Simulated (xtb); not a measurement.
xtb input:

```bash
xtb mol.xyz --gfn 1 --sp --chrg 1 --uhf 0
```
mol.xyz:
```
2

Zn    -0.00000000    -0.00000000    -0.39802834
F      0.00000000     0.00000000     1.32676115
```

### Question
What final total energy does it print?

### Answer
-5.37552 Eh (GFN1-xTB).
